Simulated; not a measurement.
Isolated molecules relaxed with PBE0-D4/def2-TZVP; ΔE leaves out vibrations. CCSD(T)/CBS adds triple-zeta CCSD(T) − MP2 to the extrapolated MP2 energy (def2 sets, frozen cores). This one scheme is used for every species. Functionals use def2-TZVPP. Each species was taken in one conformer, which may not be the lowest.

Consider the cleavage of the Al–Si bond: `C[SiH](N)[AlH2]` + `N=CO` → `N=C[O][AlH2]` + `C[SiH2]N`.

```tsv
level	ΔE (kJ/mol)	difference from CCSD(T)/CBS
r2SCAN-D4	-130.4	4.2
ωB97X-V	-130.6	4.0
ωB97M-V	-137.1	-2.5
B2PLYP	-140.8	-6.2
PBE	-111.0	23.6
r2SCAN	-130.8	3.8
HF/def2-TZVPP	-150.6	-16.0
SCS-MP2/def2-TZVPP	-145.1	-10.5
HF/def2-QZVPP	-153.0	-18.4
CCSD/CBS(def2)	-136.6	-2.0
CCSD(T)/CBS	-134.6	0
```

Largest T1 diagnostic among the species: 0.015.

In def2-TZVPP, CCSD(T) changes the Hartree–Fock value by +16.1 kJ/mol (the triples alone add +2.1 kJ/mol) and MP2 changes it by +7.7 kJ/mol. From PBE to PBE0 (25 % exact exchange), in def2-TZVPP and without D4, ΔE moves by −4.8 kJ/mol.

CCSD(T)/CBS has its own doubt, a few kJ/mol and more with outer-core shells, so smaller differences from it don't rank the levels.

Wall times of runs on species here (6 to 12 atoms): PBE0-D4/def2-TZVPP single point (4 runs), 0.85 to 3 s each on 2 to 4 threads; CCSD(T)/def2-QZVPP single point, 9.2 min on 2 threads. They ran on Arm Neoverse V1 or Arm Neoverse V2 (where recorded). Some hosts were shared, so the times are rough. The program was a development build.
